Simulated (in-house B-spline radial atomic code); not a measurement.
Inner levels of dubnium as electrons are removed. A shift is the extra binding of the orbital against the neutral atom ([Rn] 5f14 6d3/2(3) 7s2). The density at the nucleus is averaged over the nuclear charge. Computed with a radial B-spline atomic code at the basis-set limit: Dirac-Hartree-Fock, jj configuration that fills j = l - 1/2 first, finite nuclei.

For ions that NIST doesn't list, the configuration is carried over from the isoelectronic series.

A number in brackets counts the electrons of a j subshell.

```json
{"ion": "Db54+", "configuration": "[Kr] 4d10 4f5/2(5)", "shift of 3s1/2 (eV)": "2591.21", "shift of 4p3/2 (eV)": "2316.57", "shift of 2p1/2 (eV)": "2646.4", "radius of 3s1/2 (bohr)": "0.11881", "radius of 4p3/2 (bohr)": "0.27596", "radius of 2p1/2 (bohr)": "0.035972", "Σ<r²> (bohr²)": "2.1238", "change of density at nucleus (bohr⁻³)": "-39238.6"}
{"ion": "Db55+", "configuration": "[Kr] 4d10 4f5/2(4)", "shift of 3s1/2 (eV)": "2699.92", "shift of 4p3/2 (eV)": "2402.51", "shift of 2p1/2 (eV)": "2755.72", "radius of 3s1/2 (bohr)": "0.11876", "radius of 4p3/2 (bohr)": "0.27475", "radius of 2p1/2 (bohr)": "0.035974", "Σ<r²> (bohr²)": "2.0356", "change of density at nucleus (bohr⁻³)": "-37166.5"}
{"ion": "Db56+", "configuration": "[Kr] 4d10 4f5/2(3)", "shift of 3s1/2 (eV)": "2809.95", "shift of 4p3/2 (eV)": "2489.2", "shift of 2p1/2 (eV)": "2866.5", "radius of 3s1/2 (bohr)": "0.11871", "radius of 4p3/2 (bohr)": "0.27354", "radius of 2p1/2 (bohr)": "0.035975", "Σ<r²> (bohr²)": "1.9497", "change of density at nucleus (bohr⁻³)": "-35043.5"}
{"ion": "Db57+", "configuration": "[Kr] 4d10 4f5/2(2)", "shift of 3s1/2 (eV)": "2921.29", "shift of 4p3/2 (eV)": "2576.66", "shift of 2p1/2 (eV)": "2978.73", "radius of 3s1/2 (bohr)": "0.11866", "radius of 4p3/2 (bohr)": "0.27233", "radius of 2p1/2 (bohr)": "0.035976", "Σ<r²> (bohr²)": "1.8661", "change of density at nucleus (bohr⁻³)": "-32869.2"}
{"ion": "Db58+", "configuration": "[Kr] 4d10 4f5/2(1)", "shift of 3s1/2 (eV)": "3033.93", "shift of 4p3/2 (eV)": "2664.87", "shift of 2p1/2 (eV)": "3092.42", "radius of 3s1/2 (bohr)": "0.1186", "radius of 4p3/2 (bohr)": "0.27113", "radius of 2p1/2 (bohr)": "0.035977", "Σ<r²> (bohr²)": "1.7846", "change of density at nucleus (bohr⁻³)": "-30643.8"}
{"ion": "Db59+", "configuration": "[Kr] 4d10", "shift of 3s1/2 (eV)": "?", "shift of 4p3/2 (eV)": "?", "shift of 2p1/2 (eV)": "?", "radius of 3s1/2 (bohr)": "?", "radius of 4p3/2 (bohr)": "?", "radius of 2p1/2 (bohr)": "?", "Σ<r²> (bohr²)": "?", "change of density at nucleus (bohr⁻³)": "?"}
{"ion": "Db60+", "configuration": "[Kr] 4d3/2(4) 4d5/2(5)", "shift of 3s1/2 (eV)": "3255.34", "shift of 4p3/2 (eV)": "2834.93", "shift of 2p1/2 (eV)": "3327.56", "radius of 3s1/2 (bohr)": "0.11847", "radius of 4p3/2 (bohr)": "0.26898", "radius of 2p1/2 (bohr)": "0.035976", "Σ<r²> (bohr²)": "1.6129", "change of density at nucleus (bohr⁻³)": "-25508.1"}
{"ion": "Db61+", "configuration": "[Kr] 4d3/2(4) 4d5/2(4)", "shift of 3s1/2 (eV)": "3363.7", "shift of 4p3/2 (eV)": "2916.56", "shift of 2p1/2 (eV)": "3448.74", "radius of 3s1/2 (bohr)": "0.1184", "radius of 4p3/2 (bohr)": "0.26804", "radius of 2p1/2 (bohr)": "0.035973", "Σ<r²> (bohr²)": "1.5222", "change of density at nucleus (bohr⁻³)": "-22604.3"}
{"ion": "Db62+", "configuration": "[Kr] 4d3/2(4) 4d5/2(3)", "shift of 3s1/2 (eV)": "?", "shift of 4p3/2 (eV)": "?", "shift of 2p1/2 (eV)": "?", "radius of 3s1/2 (bohr)": "?", "radius of 4p3/2 (bohr)": "?", "radius of 2p1/2 (bohr)": "?", "Σ<r²> (bohr²)": "?", "change of density at nucleus (bohr⁻³)": "?"}
{"ion": "Db63+", "configuration": "[Kr] 4d3/2(4) 4d5/2(2)", "shift of 3s1/2 (eV)": "3583.08", "shift of 4p3/2 (eV)": "3081.45", "shift of 2p1/2 (eV)": "3694.63", "radius of 3s1/2 (bohr)": "0.11825", "radius of 4p3/2 (bohr)": "0.26617", "radius of 2p1/2 (bohr)": "0.035967", "Σ<r²> (bohr²)": "1.3455", "change of density at nucleus (bohr⁻³)": "-16660.7"}
{"ion": "Db64+", "configuration": "[Kr] 4d3/2(4) 4d5/2(1)", "shift of 3s1/2 (eV)": "?", "shift of 4p3/2 (eV)": "?", "shift of 2p1/2 (eV)": "?", "radius of 3s1/2 (bohr)": "?", "radius of 4p3/2 (bohr)": "?", "radius of 2p1/2 (bohr)": "?", "Σ<r²> (bohr²)": "?", "change of density at nucleus (bohr⁻³)": "?"}
{"ion": "Db65+", "configuration": "[Kr] 4d3/2(4)", "shift of 3s1/2 (eV)": "3805.98", "shift of 4p3/2 (eV)": "3248.5", "shift of 2p1/2 (eV)": "3945.23", "radius of 3s1/2 (bohr)": "0.11809", "radius of 4p3/2 (bohr)": "0.26432", "radius of 2p1/2 (bohr)": "0.035961", "Σ<r²> (bohr²)": "1.175", "change of density at nucleus (bohr⁻³)": "-10536.5"}
{"ion": "Db66+", "configuration": "[Kr] 4d3/2(3)", "shift of 3s1/2 (eV)": "3921.51", "shift of 4p3/2 (eV)": "3337.62", "shift of 2p1/2 (eV)": "4075", "radius of 3s1/2 (bohr)": "0.118", "radius of 4p3/2 (bohr)": "0.26331", "radius of 2p1/2 (bohr)": "0.035955", "Σ<r²> (bohr²)": "1.0959", "change of density at nucleus (bohr⁻³)": "-7078.7"}
{"ion": "Db67+", "configuration": "[Kr] 4d3/2(2)", "shift of 3s1/2 (eV)": "4037.94", "shift of 4p3/2 (eV)": "3427.3", "shift of 2p1/2 (eV)": "4205.97", "radius of 3s1/2 (bohr)": "0.11791", "radius of 4p3/2 (bohr)": "0.2623", "radius of 2p1/2 (bohr)": "0.035948", "Σ<r²> (bohr²)": "1.0183", "change of density at nucleus (bohr⁻³)": "-3570.7"}
{"ion": "Db68+", "configuration": "[Kr] 4d3/2(1)", "shift of 3s1/2 (eV)": "4155.28", "shift of 4p3/2 (eV)": "3517.57", "shift of 2p1/2 (eV)": "4338.14", "radius of 3s1/2 (bohr)": "0.11782", "radius of 4p3/2 (bohr)": "0.2613", "radius of 2p1/2 (bohr)": "0.035941", "Σ<r²> (bohr²)": "0.94199", "change of density at nucleus (bohr⁻³)": "-12.6"}
{"ion": "Db69+", "configuration": "[Ar] 3d10 4s2 4p6", "shift of 3s1/2 (eV)": "4273.51", "shift of 4p3/2 (eV)": "3608.4", "shift of 2p1/2 (eV)": "4471.5", "radius of 3s1/2 (bohr)": "0.11772", "radius of 4p3/2 (bohr)": "0.26031", "radius of 2p1/2 (bohr)": "0.035934", "Σ<r²> (bohr²)": "0.86701", "change of density at nucleus (bohr⁻³)": "3595.9"}
```

Question: Fill in the row of Db59+.

Answer: shift of 3s1/2 (eV): 3147.87; shift of 4p3/2 (eV): 2753.84; shift of 2p1/2 (eV): 3207.56; radius of 3s1/2 (bohr): 0.11855; radius of 4p3/2 (bohr): 0.26993; radius of 2p1/2 (bohr): 0.035978; Σ<r²> (bohr²): 1.7053; change of density at nucleus (bohr⁻³): -28367.2.

Question: Fill in the row of Db62+.

Answer: shift of 3s1/2 (eV): 3472.95; shift of 4p3/2 (eV): 2998.73; shift of 2p1/2 (eV): 3571.09; radius of 3s1/2 (bohr): 0.11832; radius of 4p3/2 (bohr): 0.2671; radius of 2p1/2 (bohr): 0.03597; Σ<r²> (bohr²): 1.4331; change of density at nucleus (bohr⁻³): -19655.

Question: Fill in the row of Db64+.

Answer: shift of 3s1/2 (eV): 3694.09; shift of 4p3/2 (eV): 3164.71; shift of 2p1/2 (eV): 3819.34; radius of 3s1/2 (bohr): 0.11817; radius of 4p3/2 (bohr): 0.26524; radius of 2p1/2 (bohr): 0.035964; Σ<r²> (bohr²): 1.2595; change of density at nucleus (bohr⁻³): -13621.1.

Cost: 17 timed runs behind this took 0.36 to 1.7 s of wall time each (median 0.55 s), on one thread (processor not recorded).
